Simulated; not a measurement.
Input (PBE-QIDH/def2-TZVPD):

Input:
```yaml
crystal:
  periodic: [false, false, false]
  atoms:
    - {symbol: F, position_ang: [1.99408813, 0.85124050, -1.16007611]}
    - {symbol: C, position_ang: [1.11058969, 0.57522743, -0.20001864]}
    - {symbol: F, position_ang: [1.75114245, 0.27635627, 0.93809073]}
    - {symbol: C, position_ang: [0.03531028, -0.38333829, -0.58917104]}
    - {symbol: C, position_ang: [-1.07511910, -0.45847321, 0.43852553]}
    - {symbol: F, position_ang: [-1.76084594, 0.72068161, 0.47915778]}
    - {symbol: F, position_ang: [-1.95827112, -1.43237000, 0.06593084]}
    - {symbol: H, position_ang: [0.46293218, -1.38704139, -0.71052836]}
    - {symbol: H, position_ang: [-0.39179036, -0.07406391, -1.54299181]}
    - {symbol: H, position_ang: [-0.73084883, -0.68256577, 1.44957600]}
basis:
  gaussian:
    orbitals: def2-TZVPD
hamiltonian:
  xc: {name: PBE-QIDH}
magnetization: {spin_polarized: true, initial_magnetization: 1}
correlation: {electrons: outside_noble_gas}
```

Output:

```
Functional definition: PBE-QIDH
integrals: 0.88 GiB planned
1984 factors; integrals over basis functions are off by at most 6.5e-4 eV
0.47 GiB of the device are held for the grids
1.61 GiB of device memory are held for the factors and their scratch space
mean field: 2.95 GiB planned
mean field evaluation 1: about -13997.8429 eV, gradient 3.0e1 eV
mean field evaluation 2: about -13997.9359 eV, gradient 3.0e1 eV
mean field evaluation 4: about -14001.2908 eV, gradient 3.4e0 eV
mean field evaluation 8: about -14001.3635 eV, gradient 1.7e-1 eV
mean field evaluation 16: about -14001.3639 eV, gradient 8.0e-4 eV
mean field -14001.36393019 eV, -514.5406339693 hartree, gradient 5.7e-6 eV, S^2 0.754655; 0 other end points of the search recorded, 0 dependent functions left out
7 core orbitals not correlated
reference -14001.36394940 eV, -514.5406346750 hartree; 22, 21 occupied and 269, 270 virtual orbitals, 1984 factors
second order -44.05333880 eV of doubles, -0.00000000 eV of singles
Total energy: -14016.04839566 eV, -515.0802781218 hartree
```
